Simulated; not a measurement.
Basis-set extrapolation for CH₅B₂Cl, SMILES `BB(C)Cl` (PBE0-D4/def2-TZVP geometry, frozen core, the Gaussian-basis code of the program). Multiplicity 1, RHF reference.

```tsv
	def2-TZVPP	def2-QZVPP
HF	-549.705733	-549.722580
MP2 correlation	-0.560448	-0.603641
CCSD(T) correlation	-0.637252	not run
```

Energies in hartree. Use E(X) = E(∞) + A·exp(−7.88·√X) for Hartree–Fock and E(X) = E(∞) + B·X^(−2.97) for correlation, with X = 3 and 4, and add CCSD(T) minus MP2 of the smaller set to the MP2 limit.

**Question.** What is the CCSD(T) energy at the basis-set limit?

**Answer.** HF limit: -549.722580 + (-0.016847) × 0.13774 = -549.72490. MP2 limit: -0.603641 + (-0.043193) × 0.74074 = -0.63564. Higher-order term: -0.637252 − (-0.560448) = -0.07680. Total: -550.43734 hartree, 59.2 kcal/mol below CCSD(T)/def2-TZVPP.

Wall times of runs on this molecule (9 atoms): PBE0-D4/def2-TZVPP single point, 3.3 s; PBE0-D4/def2-TZVP vibrational analysis, 2.2 min. They ran on 2 threads of Arm Neoverse V1. The hosts were shared, so the times are rough. The program was a development build.
